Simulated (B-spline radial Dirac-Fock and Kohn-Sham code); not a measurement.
## Electron momentum distribution of Th⁷²⁺: Compton profiles

System: Th⁷²⁺ in the configuration 1s2 2s2 2p6 3s2 3p6.

Calculated with a radial finite-basis atomic code, using the impulse approximation on Dirac-Fock densities. pz is in atomic units of momentum; subshell profiles are per electron, for a selection of subshells; open shells are spread over both j values by their weights.

```
 pz   J total   J 2s1/2   J 2p3/2   J 3p3/2
  5    0.4275    0.0252    0.0154    0.0340
  7    0.3861    0.0234    0.0153    0.0312
 10    0.3113    0.0200    0.0150    0.0239
 15    0.1993    0.0139    0.0139    0.0103
 20    0.1343   0.00850    0.0121   0.00348
 30   0.07797   0.00247   0.00748   0.00185
 40   0.04669  0.000867   0.00391   0.00143
 60   0.01766  0.000662  0.000919  0.000385
100  0.004271  0.000323  6.88e-05  2.69e-05
```

Problem. What is the peak value J(0), and which subshell contributes most to it?

Solution. J(0) = 0.4733. The 3p3/2 subshell gives the largest part, 30 %.

Mean momentum ⟨p⟩ by subshell (a.u.): 1s1/2 107, 2s1/2 38.4, 2p1/2 49.8, 2p3/2 40.7, 3s1/2 20.7, 3p1/2 24.3, 3p3/2 21.7.
